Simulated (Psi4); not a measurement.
Input for Psi4:
```
memory 2 GB

molecule mol {
0 2
  O    -0.048885   -0.672232    0.068074
  C    -0.055710    0.727547   -0.056593
  C     1.225528   -1.236196   -0.081697
  C    -1.414542    1.255894    0.109654
  H     0.633942    1.176472    0.692191
  H     0.360581    1.020338   -1.045939
  H     1.106293   -2.311427    0.033642
  H     1.645512   -1.020470   -1.073121
  H     1.921438   -0.862872    0.681314
  H    -2.222885    0.581822    0.297336
  H    -1.585465    2.310522    0.041800
}

set basis pcseg-1
set reference uks

energy('pbe')
print_variables()
```

Q: Predict the total energy from PBE/pcseg-1 (Psi4 1.11).

A: -193.380089 Ha

Q: What nuclear repulsion energy does PBE/pcseg-1 give?

A: 126.3940 Eh

Q: Estimate the number of basis functions that PBE/pcseg-1 returns for this input.

A: 91

Q: Estimate the <S^2> that PBE/pcseg-1 returns for this input.

A: 0.753

Q: Estimate the dipole moment that PBE/pcseg-1 returns for this input.

A: 1.36 D

These values belong to the state on which the SCF converged, which isn't shown to be the lowest.
